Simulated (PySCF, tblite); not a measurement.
Isomers of C7H8FOP, one GFN2-xTB conformer each. Single-point energies are computed at PBE0/pcSseg-1 (PySCF, gas phase, no added dispersion term), electronic only.

| SMILES | GFN2-xTB relative energy (kJ/mol) |
| --- | --- |
| C#CC[P@@]1(=O)CCC=C1F | 211.4 |
| C[P@@H](=O)c1ccc(F)cc1 | 0.0 |

Conformers: `[CH:1]#[C:2][CH2:3][P@@:4]1(=[O:5])[CH2:6][CH2:7][CH:8]=[C:9]1[F:10]` with C2–C3–P4–O5 -178°, C3–P4–C6–C7 92°, P4–C6–C7–C8 19°, C6–C7–C8–C9 -14°, C3–P4–C9–C8 -101°; `[CH3:1][P@@H:2](=[O:3])[c:4]1[cH:5][cH:6][c:7]([F:8])[cH:9][cH:10]1` with C1–P2–C4–C5 -116°.

Question: What does PBE0/pcSseg-1 give for the same structures?

Answer: 
```csv
SMILES,PBE0/pcSseg-1 E (Eh),PBE0/pcSseg-1 (kJ/mol),GFN2-xTB (kJ/mol),point group
C[P@@H](=O)c1ccc(F)cc1,-787.30596,0.0,0.0,C1
C#CC[P@@]1(=O)CCC=C1F,-787.21380,242.0,211.4,C1
```

Both levels put the same isomer lowest. As drawn, the lower has an aromatic ring, which the higher lacks; the higher has a C≡C bond and a C=C bond outside aromatic rings, which the lower lacks.

Question: Which frontier levels, dipoles and rotational constants go with these structures?

Answer: 
```tsv
SMILES	HOMO (eV, PBE0/pcSseg-1)	LUMO (eV)	dipole (D)	A, B, C (MHz)
C[P@@H](=O)c1ccc(F)cc1	-7.66	-1.03	3.51	3082, 604.2, 537.5
C#CC[P@@]1(=O)CCC=C1F	-7.68	-0.45	4.70	1317, 1111, 996.3
```

Question: What happens when harmonic zero-point energies from GFN2-xTB frequencies are added?

Answer: 
```tsv
SMILES	ZPE (kJ/mol)	electronic (kJ/mol)	with ZPE (kJ/mol)
C[P@@H](=O)c1ccc(F)cc1	341.0	0.0	0.0
C#CC[P@@]1(=O)CCC=C1F	339.7	242.0	240.6
```

The zero-point energies span 1.3 kJ/mol. The order is unchanged.

Of two of the runs behind this (PBE0/pcSseg-1 NMR shielding; inputs of 18 atoms), the shorter took 1.9 min of wall time and the longer 2 min, on one thread (processor not recorded).
